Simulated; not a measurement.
`[SH][Al]([SH])[Cl]` + `BC[SiH2]F` → `[SH][AlH][SH]` + `BC[SiH](F)Cl`  (redistribution)

Gas-phase electronic energies from the program, PBE0-D4/def2-TZVP geometries. CCSD(T)/CBS adds triple-zeta CCSD(T) − MP2 to the extrapolated MP2 energy (def2 sets, frozen cores). This one scheme is used for every species. Each species was taken in one conformer, which may not be the lowest.

| species | CCSD(T)/def2-SVP energy (Eh) |
| --- | --- |
| `[SH][Al]([SH])[Cl]` | -1497.85633 |
| `BC[SiH2]F` | -454.81627 |
| `[SH][AlH][SH]` | -1038.86673 |
| `BC[SiH](F)Cl` | -913.78381 |

(1) Work out ΔE.

Largest T1 diagnostic among the species: 0.011.

## Answers

(1) ΔE = (-1038.86673) + (-913.78381) − (-1497.85633) − (-454.81627) = 0.02206 Eh = +57.9 kJ/mol. CCSD(T)/CBS gives +51.7 kJ/mol.

Leaving LDA and LC-ωPBE aside and taking each functional with its dispersion term where it has one, the values, not all of them listed here, spread over 12.1 kJ/mol, from B97M-V to BHLYP-D4. LDA lies −4.6 kJ/mol from PBE without D4. At CCSD(T), def2-SVP lies +6.3 kJ/mol from the extrapolated value and def2-TZVPP −0.0 kJ/mol.

Wall-clock times of runs on species here (6 to 10 atoms): CCSD(T)/def2-SVP single point (4 runs), 1.7 to 4.2 s each; PBE0-D4/def2-TZVP vibrational analysis (4 runs), 81 s to 1.8 min each. They ran on 2 to 4 threads of Arm Neoverse V2 (where recorded). Some hosts were shared with other jobs. The program was a development build.
